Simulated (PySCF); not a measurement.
Si3GeH10O3

Si3GeH10O3 is a molecule, neutral, singlet. The structure, one conformer, was relaxed in the gas phase by PBE0-D3(BJ)/def2-SVP. No frequency run checks that it is a minimum.

SMILES: [SiH3][O][GeH]([O][SiH3])[O][SiH3]

```xyz
17

Ge    0.172   -0.936   -1.417
O     0.669   -1.864   -0.014
Si    0.632   -1.730    1.644
O     1.167    0.507   -1.510
Si    1.653    1.757   -0.526
O    -1.499   -0.447   -1.199
Si   -2.394    0.560   -0.223
H     0.321   -1.763   -2.679
H     1.674   -2.635    2.204
H     0.923   -0.322    2.057
H    -0.708   -2.119    2.173
H     2.083    2.888   -1.394
H     2.790    1.331    0.342
H     0.521    2.201    0.346
H    -2.325    1.967   -0.716
H    -1.881    0.514    1.181
H    -3.808    0.091   -0.248
```
Atoms count from 1 in this order.

Shieldings: GIAO PBE0/pcSseg-1. Shifts are against computed references at the same level: H TMS (σ 31.27 ppm), Si TMS (σ 352.0 ppm). Core levels by delta-SCF with SCAN, pcX-2 on the ionised atom and pcseg-1 elsewhere, spin-free X2C (2p3/2 is the spin-free 2p value less a third of a first-order spin-orbit splitting); from the vacuum level, for chosen atoms.

(1) Give the shieldings and core levels atom by atom.

(2) By CAM-B3LYP/def2-SVPD (TDDFT singlets, Tamm-Dancoff triplets, ionisation by delta-SCF), where does absorption start, and what does vertical ionisation take?

## Answers

(1) 
```tsv
atoms	bonded to	σ (ppm)	δ (ppm)	core level (eV)
Ge1	3 O + 1 H	1388.1	-	-
O2 O4 O6	1 Ge + 1 Si	281.1	-	1s 537.67
Si3 Si5 Si7	1 O + 3 H	385.2	-33.2	2p3/2 107.49
H8	1 Ge	26.02	5.25	-
H9 H10 H11	1 Si	26.04	5.23	-
H12 H13 H14	1 Si	26.04	5.23	-
H15 H16 H17	1 Si	26.04	5.23	-
```

Values are those of this one static structure, with the three H of a rotating XH3 group averaged; atoms that internal rotation interchanges would show their mean in an NMR spectrum.

(2) The first singlet with intensity lies at 7.38 eV (f 0.002); what lies below it is dark. The lowest singlet lies at 7.23 eV (f 0.000), the strongest of the first 6 at 7.84 eV (f 0.019), the lowest triplet at 6.87 eV; vertical ionisation takes 10.75 eV.

Shieldings and excitations lack spin-orbit coupling, which matters at and next to atoms heavier than Zn.

The 3 runs behind this took 9.3 min in all, one thread each of Arm Neoverse V1 on a shared host, launched as `OMP_NUM_THREADS=1 python cluster_run.py task.json out`.
